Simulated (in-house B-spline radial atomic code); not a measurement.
**Ionising No⁵⁺ with different functionals**

Computed with a radial B-spline atomic code at the basis-set limit: four-component Dirac-Coulomb Hamiltonian, Fermi nucleus of rms radius 5.89892 fm, spin-restricted, spherical fractional occupations for the functionals. The ionisation energy is the difference of two self-consistent energies, [Rn] 5f11 → [Rn] 5f10, without Breit or QED terms; ε is the level of the shell that loses the electron (mean over j). The electron is taken from both j subshells in proportion to 2j + 1, so the result is a j average, not the step between ground levels.

Hybrids are left out here: with spherical fractional occupations of an open shell their exact exchange keeps a self-interaction that integer-occupation calculations don't have.

| method | rung | ΔSCF (eV) | -ε(5f) (eV) |
| --- | --- | --- | --- |
| LDA VWN5 | LDA | 81.97 | 72.25 |
| relativistic LDA | LDA | 82.20 | 72.48 |
| LDA PW92 | LDA | 81.96 | 72.24 |
| LDA exchange-only | LDA | 80.00 | 70.32 |
| PBE | GGA | 81.70 | 71.98 |
| PBEsol | GGA | ? | ? |
| BLYP | GGA | ? | ? |
| RPBE | GGA | 81.65 | 71.93 |
| PW91 | GGA | 81.78 | 72.06 |
| BP86 | GGA | 81.78 | 72.07 |
| AM05 | GGA | 81.77 | 72.04 |
| OLYP | GGA | 82.28 | 72.52 |

What does BLYP give?

ΔSCF 81.41 eV, and -ε(5f) = 71.70 eV.

What does PBEsol give?

ΔSCF 81.73 eV, and -ε(5f) = 72.01 eV.

How do they compare with the NIST value?

NIST lists 74 eV ± 2 (tabulated theory, ground level to ground level). Errors run from +6.00 to +8.28 eV. The correlated functionals all miss on the same side by more than they spread, so the cause is common to them (Breit-QED terms, spin polarisation, the choice among j levels, multiplet and fine-structure energies, or a listed next ion that isn't the cheapest removal here) and closeness doesn't rank the functionals.

Run times: 12 timed runs behind this took 1.7 to 2.5 s of wall time each (median 2.1 s), on one thread (processor not recorded).
